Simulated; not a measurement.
All-electron atom: Ra3.75+ in [Xe] 4f14 5d10 6s(up 1, down 0.25) 6p5 (fractional occupations, a model configuration). Method: scalar-relativistic Kohn-Sham, PBEsol, spin-polarised, spherical densities, point nucleus; open shells are filled with parallel spins first (spin-orbit coupling, left out, can overturn this in heavy ions); computed with a radial shooting solver on a logarithmic mesh with Libxc functionals.

Unscreened Slater integrals over Kohn-Sham orbitals (hartree). They are taken over the spin-up orbitals.

\begin{tabular}{lr}
integral & value \\ \hline
F0(6p,6p) & 0.46488 \\
F2(6p,6p) & 0.25692 \\
F0(6p,6s) & 0.50156 \\
G1(6p,6s) & 0.31912 \\
F0(6p,5d) & 0.56174 \\
F2(6p,5d) & 0.19384 \\
G1(6p,5d) & 0.062958 \\
G3(6p,5d) & 0.058906 \\
F0(6s,6s) & 0.55409 \\
F0(6s,5d) & 0.64905 \\
G2(6s,5d) & 0.12102 \\
F0(5d,5d) & 0.90709 \\
F2(5d,5d) & 0.48087 \\
F4(5d,5d) & 0.32610 \\
\end{tabular}

Derived for the open shells (J is the average intra-shell exchange parameter used in DFT+U). 6p: J = F2/5 = 0.05138 hartree.

The run behind this took 0.31 s on one thread (processor not recorded).
